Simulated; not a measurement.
Reactions of C$_{3}$H$_{7}$BO$_{3}$, SMILES `C=CCOB(O)O`.

Calculated with an electronic-structure code (gas phase, PBE0-D4/def2-TZVP geometries, no zero-point term in ΔE). CCSD(T)/CBS adds triple-zeta CCSD(T) − MP2 to the extrapolated MP2 energy (def2 sets, frozen cores). This one scheme is used for every species. One conformer a species, not always the lowest.

(1) Order these by ΔE at CCSD(T)/CBS, lowest first. (An estimate is asked.)
A. `C=CCOB(O)O` + `O=C/C=C\O` → `O[B-]1(O)OC=CC=[O+]1` + `C=CCO`
B. `C=CCOB(O)O` + NH₃ → `C=CCN` + `OB(O)O`
C. `C=CCOB(O)O` + `CB(C)F` → `C=CCB(C)F` + `COB(O)O`
D. `C=CCOB(O)O` + `O[SiH2][SiH2]O` → `C=C[SiH](O)[SiH2]O` + `COB(O)O`

Largest T1 diagnostic: 0.018, for `O=C/C=C\O`.

Answers

(1) D (-28.4 kJ/mol), B (-5.9 kJ/mol), C (+11.9 kJ/mol), A (+35.3 kJ/mol).

Wall times of runs on species here: PBE0-D4/def2-TZVP vibrational analysis (8 runs), 7.5 s to 3 min each. They ran on 2 to 4 threads of various AMD EPYC, Arm Neoverse and Intel Xeon processors (where recorded). Some shared hosts; development build.
